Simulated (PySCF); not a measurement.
Several species in one continuum solvent.

All values: PBE0/pcSseg-1 (PySCF, non-relativistic), each on one gas-phase PBE0-D3(BJ)/def2-SVP geometry that isn't relaxed in the solvent. The solvent is an IEF-PCM continuum (cavity from Bondi-type radii × 1.2). The model holds no explicit solvent molecules, cavitation or dispersion.

**Question.** Order them by E(solvent) − E(gas) in tetrahydrofuran (ε = 7.426), most negative first (kcal/mol).
A. `[CH3:1][CH2:2][CH2:3][PH:4][CH2:5][CH2:6][O:7][CH3:8]` with C1–C2–C3–P4 64°, C2–C3–P4–C5 168°, C3–P4–C5–C6 60°, P4–C5–C6–O7 39°, C5–C6–O7–C8 68°
B. `[CH3:1][C:2](=[O:3])[CH:4]=[C:5]([CH3:6])[CH3:7]` with C1–C2–C4–C5 179°
C. `C#CC#CC#[NH+]`

**Answer.** C (-48.7), B (-4.3), A (-3.4).

```
       SMILES  charge  ΔE (kcal/mol)  polarisation term (kcal/mol)  HOMO shift (eV)  dipole gas (D)  dipole solvent (D)  atoms
C#CC#CC#[NH+]       1          -48.7                         -49.5            +3.68               –                   –      8
CC(=O)C=C(C)C       0           -4.3                          -5.1            -0.15            3.00                3.88     17
     CCCPCCOC       0           -3.4                          -3.9            -0.08            1.55                2.16     23
```

The ion comes first with 48.7 kcal/mol, the neutral species gain 4.3 at most. The polarisation term is half the interaction of the solute with the induced surface charges. No dipole is given for ions, as it depends on the origin.

Run times: 6 timed runs behind this (PBE0/pcSseg-1 NMR shielding; inputs of 8 to 23 atoms) took 4.5 to 42 s of wall time each (median 25 s), on one thread of Arm Neoverse V2 (where recorded). Some hosts were shared, so the times are rough.
